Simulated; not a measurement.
Input (B3LYP-D3(BJ)/def2-TZVP):

Input:
```yaml
crystal:
  periodic: [false, false, false]
  atoms:
    - {symbol: C, position_ang: [-0.55605097, 0.18033122, 0.03102555]}
    - {symbol: N, position_ang: [0.60071743, -0.32134114, -0.04481058]}
    - {symbol: H, position_ang: [-1.42101256, -0.48252082, -0.00491200]}
    - {symbol: H, position_ang: [-0.76996694, 1.24934935, 0.13218350]}
    - {symbol: H, position_ang: [1.32226330, 0.40057215, 0.00024922]}
basis:
  gaussian:
    orbitals: def2-TZVP
hamiltonian:
  xc: b3lyp
  dispersion: d3bj
phonons: {temperatures: {t_min: 298.15, t_max: 298.15, t_step: 100}}
```

Output:

```
WARN dft: RAYON_NUM_THREADS=1 ignored (pool sized by the plan → 1); use --threads N
Functional definition: B3LYP
integrals: 0.01 GiB planned
467 factors; their error is unknown
mean field: 0.16 GiB planned
mean field evaluation 1: about -2570.9860 eV, gradient 5.0e1 eV
mean field evaluation 2: about -2564.5908 eV, gradient 7.1e1 eV
mean field evaluation 4: about -2576.1173 eV, gradient 4.2e0 eV
mean field evaluation 8: about -2576.1484 eV, gradient 4.0e-2 eV
mean field -2576.14837080 eV, -94.6717064508 hartree, gradient 5.5e-5 eV, S^2 0.000000; 0 other end points of the search recorded, 0 dependent functions left out
the calculation of the forces begins
reference -2576.14855325 eV, -94.6717131556 hartree; 8, 8 occupied and 72, 72 virtual orbitals, 467 factors
these checks for a lower state are left out or cut short: stability, starts, cluster_reference, orbital_swaps, neighbouring_geometries, increment
integrals: 0.01 GiB planned
467 factors; their error is unknown
mean field: 0.16 GiB planned
mean field evaluation 16: about -2576.1542 eV, gradient 4.2e-1 eV
mean field -2576.14817035 eV, -94.6716990844 hartree, gradient 2.2e-6 eV, S^2 0.000000; 0 other end points of the search recorded, 0 dependent functions left out
the calculation of the forces begins
reference -2576.14835270 eV, -94.6717057858 hartree; 8, 8 occupied and 72, 72 virtual orbitals, 467 factors
these checks for a lower state are left out or cut short: stability, starts, cluster_reference, orbital_swaps, neighbouring_geometries, increment
integrals: 0.01 GiB planned
467 factors; their error is unknown
mean field: 0.16 GiB planned
mean field -2576.14817174 eV, -94.6716991356 hartree, gradient 2.2e-6 eV, S^2 0.000000; 0 other end points of the search recorded, 0 dependent functions left out
the calculation of the forces begins
reference -2576.14835428 eV, -94.6717058439 hartree; 8, 8 occupied and 72, 72 virtual orbitals, 467 factors
these checks for a lower state are left out or cut short: stability, starts, cluster_reference, orbital_swaps, neighbouring_geometries, increment
integrals: 0.01 GiB planned
467 factors; their error is unknown
mean field: 0.16 GiB planned
mean field evaluation 32: about -2576.1542 eV, gradient 4.0e-1 eV
mean field -2576.14821230 eV, -94.6717006262 hartree, gradient 2.2e-6 eV, S^2 0.000000; 0 other end points of the search recorded, 0 dependent functions left out
the calculation of the forces begins
reference -2576.14839491 eV, -94.6717073368 hartree; 8, 8 occupied and 72, 72 virtual orbitals, 467 factors
these checks for a lower state are left out or cut short: stability, starts, cluster_reference, orbital_swaps, neighbouring_geometries, increment
integrals: 0.01 GiB planned
467 factors; their error is unknown
mean field: 0.16 GiB planned
mean field -2576.14821931 eV, -94.6717008837 hartree, gradient 2.2e-6 eV, S^2 0.000000; 0 other end points of the search recorded, 0 dependent functions left out
the calculation of the forces begins
reference -2576.14840160 eV, -94.6717075827 hartree; 8, 8 occupied and 72, 72 virtual orbitals, 467 factors
these checks for a lower state are left out or cut short: stability, starts, cluster_reference, orbital_swaps, neighbouring_geometries, increment
integrals: 0.01 GiB planned
467 factors; their error is unknown
mean field: 0.16 GiB planned
mean field -2576.14824195 eV, -94.6717017157 hartree, gradient 2.2e-6 eV, S^2 0.000000; 0 other end points of the search recorded, 0 dependent functions left out
the calculation of the forces begins
reference -2576.14842448 eV, -94.6717084234 hartree; 8, 8 occupied and 72, 72 virtual orbitals, 467 factors
these checks for a lower state are left out or cut short: stability, starts, cluster_reference, orbital_swaps, neighbouring_geometries, increment
integrals: 0.01 GiB planned
467 factors; their error is unknown
mean field: 0.16 GiB planned
mean field -2576.14824655 eV, -94.6717018846 hartree, gradient 2.2e-6 eV, S^2 0.000000; 0 other end points of the search recorded, 0 dependent functions left out
the calculation of the forces begins
reference -2576.14842892 eV, -94.6717085867 hartree; 8, 8 occupied and 72, 72 virtual orbitals, 467 factors
these checks for a lower state are left out or cut short: stability, starts, cluster_reference, orbital_swaps, neighbouring_geometries, increment
integrals: 0.01 GiB planned
467 factors; their error is unknown
mean field: 0.16 GiB planned
mean field evaluation 64: about -2576.1481 eV, gradient 3.7e-1 eV
mean field -2576.14824099 eV, -94.6717016803 hartree, gradient 2.2e-6 eV, S^2 0.000000; 0 other end points of the search recorded, 0 dependent functions left out
the calculation of the forces begins
reference -2576.14842335 eV, -94.6717083819 hartree; 8, 8 occupied and 72, 72 virtual orbitals, 467 factors
these checks for a lower state are left out or cut short: stability, starts, cluster_reference, orbital_swaps, neighbouring_geometries, increment
integrals: 0.01 GiB planned
467 factors; their error is unknown
mean field: 0.16 GiB planned
mean field -2576.14823066 eV, -94.6717013009 hartree, gradient 2.2e-6 eV, S^2 0.000000; 0 other end points of the search recorded, 0 dependent functions left out
the calculation of the forces begins
reference -2576.14841320 eV, -94.6717080090 hartree; 8, 8 occupied and 72, 72 virtual orbitals, 467 factors
these checks for a lower state are left out or cut short: stability, starts, cluster_reference, orbital_swaps, neighbouring_geometries, increment
integrals: 0.01 GiB planned
467 factors; their error is unknown
mean field: 0.16 GiB planned
mean field -2576.14831848 eV, -94.6717045280 hartree, gradient 2.2e-6 eV, S^2 0.000000; 0 other end points of the search recorded, 0 dependent functions left out
the calculation of the forces begins
reference -2576.14850088 eV, -94.6717112310 hartree; 8, 8 occupied and 72, 72 virtual orbitals, 467 factors
these checks for a lower state are left out or cut short: stability, starts, cluster_reference, orbital_swaps, neighbouring_geometries, increment
integrals: 0.01 GiB planned
467 factors; their error is unknown
mean field: 0.16 GiB planned
mean field -2576.14832214 eV, -94.6717046625 hartree, gradient 2.2e-6 eV, S^2 0.000000; 0 other end points of the search recorded, 0 dependent functions left out
the calculation of the forces begins
reference -2576.14850463 eV, -94.6717113692 hartree; 8, 8 occupied and 72, 72 virtual orbitals, 467 factors
these checks for a lower state are left out or cut short: stability, starts, cluster_reference, orbital_swaps, neighbouring_geometries, increment
integrals: 0.01 GiB planned
467 factors; their error is unknown
mean field: 0.16 GiB planned
mean field evaluation 96: about -2576.1483 eV, gradient 5.6e-3 eV
mean field -2576.14832582 eV, -94.6717047977 hartree, gradient 2.2e-6 eV, S^2 0.000000; 0 other end points of the search recorded, 0 dependent functions left out
the calculation of the forces begins
reference -2576.14850819 eV, -94.6717114998 hartree; 8, 8 occupied and 72, 72 virtual orbitals, 467 factors
these checks for a lower state are left out or cut short: stability, starts, cluster_reference, orbital_swaps, neighbouring_geometries, increment
integrals: 0.01 GiB planned
467 factors; their error is unknown
mean field: 0.16 GiB planned
mean field -2576.14833615 eV, -94.6717051774 hartree, gradient 2.2e-6 eV, S^2 0.000000; 0 other end points of the search recorded, 0 dependent functions left out
the calculation of the forces begins
reference -2576.14851867 eV, -94.6717118850 hartree; 8, 8 occupied and 72, 72 virtual orbitals, 467 factors
these checks for a lower state are left out or cut short: stability, starts, cluster_reference, orbital_swaps, neighbouring_geometries, increment
integrals: 0.01 GiB planned
467 factors; their error is unknown
mean field: 0.16 GiB planned
mean field -2576.14827879 eV, -94.6717030695 hartree, gradient 2.2e-6 eV, S^2 0.000000; 0 other end points of the search recorded, 0 dependent functions left out
the calculation of the forces begins
reference -2576.14846131 eV, -94.6717097771 hartree; 8, 8 occupied and 72, 72 virtual orbitals, 467 factors
these checks for a lower state are left out or cut short: stability, starts, cluster_reference, orbital_swaps, neighbouring_geometries, increment
integrals: 0.01 GiB planned
467 factors; their error is unknown
mean field: 0.16 GiB planned
mean field -2576.14827043 eV, -94.6717027622 hartree, gradient 2.2e-6 eV, S^2 0.000000; 0 other end points of the search recorded, 0 dependent functions left out
the calculation of the forces begins
reference -2576.14845280 eV, -94.6717094644 hartree; 8, 8 occupied and 72, 72 virtual orbitals, 467 factors
these checks for a lower state are left out or cut short: stability, starts, cluster_reference, orbital_swaps, neighbouring_geometries, increment
integrals: 0.01 GiB planned
467 factors; their error is unknown
mean field: 0.16 GiB planned
mean field evaluation 128: about -2576.1484 eV, gradient 2.2e-6 eV
mean field -2576.14835395 eV, -94.6717058318 hartree, gradient 2.2e-6 eV, S^2 0.000000; 0 other end points of the search recorded, 0 dependent functions left out
the calculation of the forces begins
reference -2576.14853638 eV, -94.6717125357 hartree; 8, 8 occupied and 72, 72 virtual orbitals, 467 factors
these checks for a lower state are left out or cut short: stability, starts, cluster_reference, orbital_swaps, neighbouring_geometries, increment
integrals: 0.01 GiB planned
467 factors; their error is unknown
mean field: 0.16 GiB planned
mean field -2576.14835940 eV, -94.6717060319 hartree, gradient 2.2e-6 eV, S^2 0.000000; 0 other end points of the search recorded, 0 dependent functions left out
the calculation of the forces begins
reference -2576.14854187 eV, -94.6717127376 hartree; 8, 8 occupied and 72, 72 virtual orbitals, 467 factors
these checks for a lower state are left out or cut short: stability, starts, cluster_reference, orbital_swaps, neighbouring_geometries, increment
integrals: 0.01 GiB planned
467 factors; their error is unknown
mean field: 0.16 GiB planned
mean field -2576.14830391 eV, -94.6717039926 hartree, gradient 2.2e-6 eV, S^2 0.000000; 0 other end points of the search recorded, 0 dependent functions left out
the calculation of the forces begins
reference -2576.14848635 eV, -94.6717106972 hartree; 8, 8 occupied and 72, 72 virtual orbitals, 467 factors
these checks for a lower state are left out or cut short: stability, starts, cluster_reference, orbital_swaps, neighbouring_geometries, increment
integrals: 0.01 GiB planned
467 factors; their error is unknown
mean field: 0.16 GiB planned
mean field -2576.14830275 eV, -94.6717039499 hartree, gradient 2.2e-6 eV, S^2 0.000000; 0 other end points of the search recorded, 0 dependent functions left out
the calculation of the forces begins
reference -2576.14848520 eV, -94.6717106550 hartree; 8, 8 occupied and 72, 72 virtual orbitals, 467 factors
these checks for a lower state are left out or cut short: stability, starts, cluster_reference, orbital_swaps, neighbouring_geometries, increment
integrals: 0.01 GiB planned
467 factors; their error is unknown
mean field: 0.16 GiB planned
mean field -2576.14833491 eV, -94.6717051319 hartree, gradient 2.2e-6 eV, S^2 0.000000; 0 other end points of the search recorded, 0 dependent functions left out
the calculation of the forces begins
reference -2576.14851739 eV, -94.6717118379 hartree; 8, 8 occupied and 72, 72 virtual orbitals, 467 factors
these checks for a lower state are left out or cut short: stability, starts, cluster_reference, orbital_swaps, neighbouring_geometries, increment
integrals: 0.01 GiB planned
467 factors; their error is unknown
mean field: 0.16 GiB planned
mean field evaluation 160: about -2576.1546 eV, gradient 1.8e-4 eV
mean field -2576.14832245 eV, -94.6717046738 hartree, gradient 2.2e-6 eV, S^2 0.000000; 0 other end points of the search recorded, 0 dependent functions left out
the calculation of the forces begins
reference -2576.14850487 eV, -94.6717113776 hartree; 8, 8 occupied and 72, 72 virtual orbitals, 467 factors
Total energy: -2576.22762376 eV, -94.6746189435 hartree
Atom 0 at    -0.556051     0.180331     0.031026 Å, force    -0.000978    -0.000286     0.000001 eV/Å
Atom 1 at     0.600717    -0.321341    -0.044811 Å, force     0.000674    -0.000077    -0.000025 eV/Å
Atom 2 at    -1.421013    -0.482521    -0.004912 Å, force    -0.000010     0.000172     0.000016 eV/Å
Atom 3 at    -0.769967     1.249349     0.132184 Å, force     0.000060     0.000159     0.000013 eV/Å
Atom 4 at     1.322263     0.400572     0.000249 Å, force     0.000255     0.000033    -0.000004 eV/Å
Dipole moment:    -0.158212     0.385583     0.038663 e Å
Vibrations: 1075.25 1102.28 1166.78 1370.05 1493.86 1713.78 3014.97 3111.04 3418.80 cm⁻¹, zero-point energy 1.082805 eV
```
